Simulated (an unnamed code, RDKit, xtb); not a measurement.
System: CH₇NSi, net charge 0, singlet state. SMILES: CN[SiH3]

Atoms: C1, N2, Si3, H4, H5, H6, H7, H8, H9, H10. Bonds: C1-N2, C1-H4, C1-H5, C1-H6, N2-Si3, N2-H7, Si3-H8, Si3-H9, Si3-H10.

Optimised bond lengths (Å) and angles (degrees) at several levels: MMFF94 with RDKit; GFN2-xTB with xtb; PBE/def2-TZVP with the unnamed code.

| coordinate | MMFF94 | GFN2-xTB | PBE/def2-TZVP |
|---|---|---|---|
| C1-N2 | 1.454 | 1.442 | 1.459 |
| C1-H4 | 1.096 | 1.097 | 1.106 |
| C1-H5 | 1.096 | 1.088 | 1.101 |
| N2-Si3 | 1.701 | 1.718 | 1.732 |
| N2-H7 | 1.017 | 1.009 | 1.017 |
| Si3-H8 | 1.479 | 1.473 | 1.506 |
| Si3-H9 | 1.479 | 1.463 | 1.497 |
| Si3-H10 | 1.479 | 1.460 | 1.495 |
| N2-C1-H4 | 111.6 | 112.8 | 114.1 |
| N2-C1-H5 | 111.5 | 108.8 | 109.3 |
| N2-C1-H6 | 109.6 | 110.2 | 110.7 |
| H4-C1-H5 | 108.8 | 108.1 | 107.4 |
| H4-C1-H6 | 107.8 | 108.3 | 108.0 |
